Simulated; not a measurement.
Hg I, configuration [Xe] 4f14 5d10 6s1.5 5f0.5 (fractional occupations, a model configuration).

Method: Dirac Kohn-Sham, PBEsol, spin-unpolarised, spherical densities, finite nucleus; open shells fill j = l - 1/2 first; Fermi nuclear charge, rms radius 5.4648 fm; computed with a radial shooting solver on a logarithmic mesh with Libxc functionals.

Energy parts (eV):
total: -534753.24
kinetic: 616408.69
electron-nucleus: -1348570.68
Hartree: 207425.38
exchange-correlation: -10016.63

Orbitals (lengths in bohr, moments of r in powers of bohr; <r^-3> diverges for s and p1/2; r(90%) holds 90 % of the orbital's charge):
| orbital | occ. | eigenvalue (eV) | r(90%) | <r^-3> | <r^4> | <1/r> |
|---|---|---|---|---|---|---|
| 1s1/2 | 2 | -82971.04 | 0.0304 | - | 4.002e-07 | 97.47 |
| 2s1/2 | 2 | -14697.71 | 0.109 | - | 0.00005796 | 24.01 |
| 2p1/2 | 2 | -14107.81 | 0.0950 | - | 0.00003432 | 23.98 |
| 2p3/2 | 4 | -12161.30 | 0.107 | 21430 | 0.00005388 | 19.41 |
| 3s1/2 | 2 | -3490.204 | 0.265 | - | 0.002103 | 8.811 |
| 3p1/2 | 2 | -3223.217 | 0.257 | - | 0.001828 | 8.727 |
| 3p3/2 | 4 | -2792.122 | 0.279 | 5007 | 0.002549 | 7.535 |
| 3d3/2 | 4 | -2347.859 | 0.252 | 876.1 | 0.001684 | 7.435 |
| 3d5/2 | 6 | -2255.449 | 0.259 | 722.9 | 0.001860 | 7.165 |
| 4s1/2 | 2 | -769.9390 | 0.573 | - | 0.04690 | 3.734 |
| 4p1/2 | 2 | -655.2937 | 0.583 | - | 0.04984 | 3.626 |
| 4p3/2 | 4 | -551.1048 | 0.632 | 1214 | 0.06877 | 3.211 |
| 4d3/2 | 4 | -363.1947 | 0.660 | 191.2 | 0.08130 | 3.011 |
| 4d5/2 | 6 | -343.7668 | 0.677 | 154.1 | 0.08960 | 2.916 |
| 5s1/2 | 2 | -121.7158 | 1.29 | - | 1.212 | 1.525 |
| 4f5/2 | 6 | -101.8689 | 0.767 | 32.70 | 0.1554 | 2.553 |
| 4f7/2 | 8 | -97.6751 | 0.778 | 31.04 | 0.1647 | 2.516 |
| 5p1/2 | 2 | -83.8191 | 1.41 | - | 1.713 | 1.398 |
| 5p3/2 | 4 | -65.4895 | 1.55 | 209.2 | 2.545 | 1.244 |
| 5d3/2 | 4 | -14.8559 | 2.25 | 18.99 | 11.65 | 0.9152 |
| 5d5/2 | 6 | -12.9982 | 2.36 | 14.61 | 14.30 | 0.8746 |
| 6s1/2 | 1.5 | -10.1776 | 3.83 | - | 92.82 | 0.4940 |
| 5f5/2 | 0.5 | -0.2778 | 36.0 | 0.00007852 | 784500 | 0.03926 |

The highest occupied level is 5f5/2 at -0.278 eV. The electron density at the nucleus is 2.321e+06 e/bohr^3. The density falls to 0.001 e/bohr^3 at r = 4.09 bohr. Summed over all electrons, <r^2> = 451.4 bohr^2, which gives a Langevin (diamagnetic) susceptibility term of -357 x 10^-6 cm^3/mol.

Empty levels of this run are not shown, since the potential may be unsettled where no density lies.

The run behind this needed 0.62 s of wall time on one thread (processor not recorded).
